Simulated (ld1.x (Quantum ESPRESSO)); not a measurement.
## Building the ultrasoft potential for antimony (Wu–Cohen, scalar-relativistic).

ld1.x (Quantum ESPRESSO) 7.5 input, shortened:

```
&input
   title='Sb', zed=51., rel=1, dft='WC', iswitch=3,
   config='[Kr] 4d10 5s2 5p3'
 /
 &inputp
   pseudotype=3, tm=.true., lloc=-1, rcloc=2.10,
   nlcc=.false.
 /
4
5S  1  0   2.00   0.00  1.65  2.00  0.0
5S  1  0   0.00  -0.10  1.65  2.00  0.0
5P  2  1   3.00   0.00  1.65  2.15  0.0
5P  2  1   0.00   0.10  1.65  2.15  0.0
 &test
   configts(1)='5s2 5p3'
 /
```

Estimate the cutoffs (Ry, on a coarse ladder) from which the occupation-weighted sum of valence levels, in a spherical-Bessel basis at the reference potential, stays within 10 and 1 mRy of its value at 400 Ry.

8 Ry and 18 Ry.

Does the potential have ghost states?

No extra level below or beside the all-electron valence levels (s, p, d, f tested).

Is the overlap operator S = 1 + Σ q|β⟩⟨β| positive definite (Bessel basis up to 400 Ry)?

Yes: its lowest eigenvalue is 0.32 (s channel).

Tests: 5s2 5p2; 5s2 5p1; 5s2 5p0; 5s1 5p4; 5s0 5p5; 5s2 5p2.5; 5s1 5p0. Which has the largest error in its energy relative to the reference configuration, and how large is it?

5s0 5p5, with +90 meV (all-electron minus pseudo) on +16.52 eV.

Run time: the calculation behind this needed 1.6 s (wall time) on one thread (processor not recorded).
